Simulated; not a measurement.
Relaxation of C2H8F2Si2 (intended: SMILES CC[SiH2][SiH](F)F; torsions set: C1-C2-Si3-Si4 = -120 deg, C2-Si3-Si4-F5 = 0 deg, H7-C1-C2-Si3 = 120 deg). Method: PBE0/def2-TZVP, restricted.

Input:
```yaml
crystal:
  periodic: [false, false, false]
  atoms:
    - { symbol: C, position_ang: [-1.3525, -1.4922, 0.6501] }
    - { symbol: C, position_ang: [0.0787, -0.9754, 0.5953] }
    - { symbol: Si, position_ang: [0.1094, 0.8926, 0.4628] }
    - { symbol: Si, position_ang: [1.1518, 1.4791, -1.422] }
    - { symbol: F, position_ang: [1.6447, 0.092, -2.244] }
    - { symbol: F, position_ang: [2.4991, 2.4219, -1.049] }
    - { symbol: H, position_ang: [-1.5498, -2.1756, -0.2033] }
    - { symbol: H, position_ang: [-1.5324, -2.0319, 1.6045] }
    - { symbol: H, position_ang: [-2.0575, -0.6367, 0.5889] }
    - { symbol: H, position_ang: [0.6205, -1.2795, 1.5155] }
    - { symbol: H, position_ang: [0.5975, -1.4069, -0.2864] }
    - { symbol: H, position_ang: [-1.2678, 1.4069, 0.4411] }
    - { symbol: H, position_ang: [0.8285, 1.4554, 1.6152] }
    - { symbol: H, position_ang: [0.2298, 2.2503, -2.2687] }
basis:
  gaussian: { orbitals: def2-TZVP }
hamiltonian:
  xc: pbe0
magnetization:
  spin_polarized: false
relax:
  f_tol: 0.004
  max_steps: 150
  escape_saddle: false
```

Output:

```
[...]
relax step  28: F+E_penalty+E_count = -23386.46760693 eV  Δ(F+E_penalty+E_count) = -2.480e-3 eV  max|allowed force component| = 7.579e-2 eV/Å  Δτ_max = 0.0976 Å  (29 SCF iters, accepted)
these checks for a lower state are left out or cut short: starts, cluster_reference, orbital_swaps, neighbouring_geometries, increment
integrals: 0.20 GiB planned
1560 factors; their error is unknown
mean field: 1.64 GiB planned
mean field -23386.46765351 eV, -859.4368343495 hartree, gradient 9.1e-6 eV, S^2 0.000000; 0 other end points of the search recorded, 0 dependent functions left out
the calculation of the forces begins
reference -23386.46768980 eV, -859.4368356830 hartree; 33, 33 occupied and 213, 213 virtual orbitals, 1560 factors
relax step  29: F+E_penalty+E_count = -23386.46765351 eV  Δ(F+E_penalty+E_count) = -4.658e-5 eV  max|allowed force component| = 1.943e-1 eV/Å  Δτ_max = 0.1144 Å  (29 SCF iters, accepted)
these checks for a lower state are left out or cut short: starts, cluster_reference, orbital_swaps, neighbouring_geometries, increment
integrals: 0.20 GiB planned
1560 factors; their error is unknown
mean field: 1.64 GiB planned
mean field -23386.46988527 eV, -859.4369163652 hartree, gradient 2.0e-5 eV, S^2 0.000000; 0 other end points of the search recorded, 0 dependent functions left out
the calculation of the forces begins
reference -23386.46992155 eV, -859.4369176982 hartree; 33, 33 occupied and 213, 213 virtual orbitals, 1560 factors
relax step  30: F+E_penalty+E_count = -23386.46988527 eV  Δ(F+E_penalty+E_count) = -2.232e-3 eV  max|allowed force component| = 9.459e-2 eV/Å  Δτ_max = 0.0092 Å  (31 SCF iters, accepted)
these checks for a lower state are left out or cut short: starts, cluster_reference, orbital_swaps, neighbouring_geometries, increment
integrals: 0.20 GiB planned
1560 factors; their error is unknown
mean field: 1.64 GiB planned
mean field evaluation 224: about -23386.4706 eV, gradient 3.8e-1 eV
mean field -23386.47075518 eV, -859.4369483338 hartree, gradient 2.0e-5 eV, S^2 0.000000; 0 other end points of the search recorded, 0 dependent functions left out
the calculation of the forces begins
reference -23386.47079141 eV, -859.4369496651 hartree; 33, 33 occupied and 213, 213 virtual orbitals, 1560 factors
relax step  31: F+E_penalty+E_count = -23386.47075518 eV  Δ(F+E_penalty+E_count) = -8.699e-4 eV  max|allowed force component| = 1.189e-2 eV/Å  Δτ_max = 0.0321 Å  (30 SCF iters, accepted)
these checks for a lower state are left out or cut short: starts, cluster_reference, orbital_swaps, neighbouring_geometries, increment
integrals: 0.20 GiB planned
1560 factors; their error is unknown
mean field: 1.64 GiB planned
mean field -23386.47109993 eV, -859.4369610030 hartree, gradient 2.0e-5 eV, S^2 0.000000; 0 other end points of the search recorded, 0 dependent functions left out
the calculation of the forces begins
reference -23386.47113611 eV, -859.4369623325 hartree; 33, 33 occupied and 213, 213 virtual orbitals, 1560 factors
relax step  32: F+E_penalty+E_count = -23386.47109993 eV  Δ(F+E_penalty+E_count) = -3.447e-4 eV  max|allowed force component| = 2.126e-2 eV/Å  Δτ_max = 0.0457 Å  (29 SCF iters, accepted)
these checks for a lower state are left out or cut short: starts, cluster_reference, orbital_swaps, neighbouring_geometries, increment
integrals: 0.20 GiB planned
1560 factors; their error is unknown
mean field: 1.64 GiB planned
mean field -23386.47079866 eV, -859.4369499317 hartree, gradient 2.3e-5 eV, S^2 0.000000; 0 other end points of the search recorded, 0 dependent functions left out
the calculation of the forces begins
reference -23386.47083477 eV, -859.4369512586 hartree; 33, 33 occupied and 213, 213 virtual orbitals, 1560 factors
relax step  33: F+E_penalty+E_count = -23386.47079866 eV  Δ(F+E_penalty+E_count) = +3.013e-4 eV  max|allowed force component| = 8.361e-2 eV/Å  Δτ_max = 0.0877 Å  (30 SCF iters, rejected (line search))
these checks for a lower state are left out or cut short: starts, cluster_reference, orbital_swaps, neighbouring_geometries, increment
integrals: 0.20 GiB planned
1560 factors; their error is unknown
mean field: 1.64 GiB planned
mean field -23386.47130692 eV, -859.4369686097 hartree, gradient 2.0e-5 eV, S^2 0.000000; 0 other end points of the search recorded, 0 dependent functions left out
the calculation of the forces begins
reference -23386.47134306 eV, -859.4369699378 hartree; 33, 33 occupied and 213, 213 virtual orbitals, 1560 factors
relax step  34: F+E_penalty+E_count = -23386.47130692 eV  Δ(F+E_penalty+E_count) = -2.070e-4 eV  max|allowed force component| = 2.641e-2 eV/Å  Δτ_max = 0.0431 Å  (29 SCF iters, accepted)
these checks for a lower state are left out or cut short: starts, cluster_reference, orbital_swaps, neighbouring_geometries, increment
integrals: 0.20 GiB planned
1560 factors; their error is unknown
mean field: 1.64 GiB planned
mean field evaluation 256: about -23386.4713 eV, gradient 2.0e-5 eV
mean field -23386.47134327 eV, -859.4369699454 hartree, gradient 2.0e-5 eV, S^2 0.000000; 0 other end points of the search recorded, 0 dependent functions left out
the calculation of the forces begins
reference -23386.47137939 eV, -859.4369712731 hartree; 33, 33 occupied and 213, 213 virtual orbitals, 1560 factors
relax step  35: F+E_penalty+E_count = -23386.47134327 eV  Δ(F+E_penalty+E_count) = -3.635e-5 eV  max|allowed force component| = 9.985e-3 eV/Å  Δτ_max = 0.0129 Å  (30 SCF iters, accepted)
these checks for a lower state are left out or cut short: starts, cluster_reference, orbital_swaps, neighbouring_geometries, increment
integrals: 0.20 GiB planned
1560 factors; their error is unknown
mean field: 1.64 GiB planned
mean field -23386.47135757 eV, -859.4369704712 hartree, gradient 2.0e-5 eV, S^2 0.000000; 0 other end points of the search recorded, 0 dependent functions left out
the calculation of the forces begins
reference -23386.47139370 eV, -859.4369717989 hartree; 33, 33 occupied and 213, 213 virtual orbitals, 1560 factors
relax step  36: F+E_penalty+E_count = -23386.47135757 eV  Δ(F+E_penalty+E_count) = -1.431e-5 eV  max|allowed force component| = 6.011e-3 eV/Å  Δτ_max = 0.0016 Å  (31 SCF iters, accepted)
these checks for a lower state are left out or cut short: starts, cluster_reference, orbital_swaps, neighbouring_geometries, increment
integrals: 0.20 GiB planned
1560 factors; their error is unknown
mean field: 1.64 GiB planned
mean field -23386.47136604 eV, -859.4369707823 hartree, gradient 2.0e-5 eV, S^2 0.000000; 0 other end points of the search recorded, 0 dependent functions left out
the calculation of the forces begins
reference -23386.47140217 eV, -859.4369721100 hartree; 33, 33 occupied and 213, 213 virtual orbitals, 1560 factors
relax step  37: F+E_penalty+E_count = -23386.47136604 eV  Δ(F+E_penalty+E_count) = -8.465e-6 eV  max|allowed force component| = 2.208e-3 eV/Å  Δτ_max = 0.0016 Å  (31 SCF iters, accepted)
integrals: 0.20 GiB planned
1560 factors; their error is unknown
mean field: 1.64 GiB planned
mean field evaluation 288: about -23386.4714 eV, gradient 2.7e-2 eV
mean field -23386.47136604 eV, -859.4369707823 hartree, gradient 2.0e-5 eV, S^2 0.000000; 1 other end points of the search recorded, 0 dependent functions left out
the calculation of the forces begins
reference -23386.47140217 eV, -859.4369721100 hartree; 33, 33 occupied and 213, 213 virtual orbitals, 1560 factors
Total energy: -23386.47140217 eV, -859.4369721100 hartree
Atom 0 at    -1.202432    -1.629373     1.154734 Å, force    -0.001909    -0.000580     0.001234 eV/Å
Atom 1 at    -0.114458    -1.033661     0.264728 Å, force     0.002208     0.000921    -0.001654 eV/Å
Atom 2 at    -0.263164     0.828912     0.047543 Å, force     0.000037     0.000367     0.000325 eV/Å
Atom 3 at     1.423533     1.699675    -1.329261 Å, force    -0.000673     0.001307     0.000318 eV/Å
Atom 4 at     1.369726     0.992838    -2.760401 Å, force     0.000062    -0.000427    -0.000701 eV/Å
Atom 5 at     2.855594     1.357161    -0.710806 Å, force     0.000710    -0.000518     0.000262 eV/Å
Atom 6 at    -1.081800    -2.710877     1.256950 Å, force     0.000017    -0.000277     0.000178 eV/Å
Atom 7 at    -1.177768    -1.199062     2.158961 Å, force     0.000016    -0.000209     0.000234 eV/Å
Atom 8 at    -2.198817    -1.446653     0.744787 Å, force    -0.000399     0.000047     0.000189 eV/Å
Atom 9 at     0.877712    -1.248274     0.675120 Å, force     0.000205     0.000268    -0.000087 eV/Å
Atom 10 at    -0.136832    -1.493079    -0.728901 Å, force     0.000040    -0.000020    -0.000269 eV/Å
Atom 11 at    -1.573275     1.191549    -0.565713 Å, force    -0.000002    -0.000137    -0.000177 eV/Å
Atom 12 at    -0.174324     1.528031     1.361815 Å, force    -0.000078     0.000050    -0.000198 eV/Å
Atom 13 at     1.396305     3.162813    -1.569556 Å, force    -0.000234    -0.000791     0.000344 eV/Å
Dipole moment:    -0.300734    -0.112691     0.237319 e Å
```

Vibrations at the relaxed geometry, end of the output:

```
Atom 6 at    -1.081800    -2.710877     1.256950 Å, force     0.000015    -0.000242     0.000176 eV/Å
Atom 7 at    -1.177768    -1.199062     2.158961 Å, force     0.000084    -0.000273     0.000229 eV/Å
Atom 8 at    -2.198817    -1.446654     0.744787 Å, force    -0.000417    -0.000021     0.000220 eV/Å
Atom 9 at     0.877712    -1.248274     0.675120 Å, force     0.000222     0.000217    -0.000121 eV/Å
Atom 10 at    -0.136832    -1.493079    -0.728901 Å, force    -0.000011    -0.000076    -0.000241 eV/Å
Atom 11 at    -1.573275     1.191549    -0.565713 Å, force     0.000028    -0.000148    -0.000185 eV/Å
Atom 12 at    -0.174324     1.528031     1.361815 Å, force    -0.000099     0.000030    -0.000223 eV/Å
Atom 13 at     1.396305     3.162813    -1.569556 Å, force    -0.000231    -0.000791     0.000349 eV/Å
Dipole moment:    -0.300732    -0.112692     0.237322 e Å
Vibrations: 35.30 61.19 73.10 151.05 201.11 214.43 297.10 343.35 418.68 439.82 588.51 675.64 770.43 774.26 818.47 822.15 868.68 929.21 931.65 987.44 998.76 1050.45 1261.13 1262.51 1407.07 1445.94 1492.36 1496.65 2198.80 2204.31 2238.39 3045.02 3050.46 3090.33 3115.16 3122.71 cm⁻¹, zero-point energy 2.658320 eV
```

Outcome: the intended bonds are there; minimum. On the way the run lingered on a plateau 11.20 kJ/mol above its end. Bonds are judged by distance (1.2 times the sum of covalent radii, 1.32 for bridging hydrogen, 1.5 where pieces are held stiffly; atoms across a flat four-ring of two O, N, S or halogen bridges, and doubly bridged s-block atoms, are not joined).
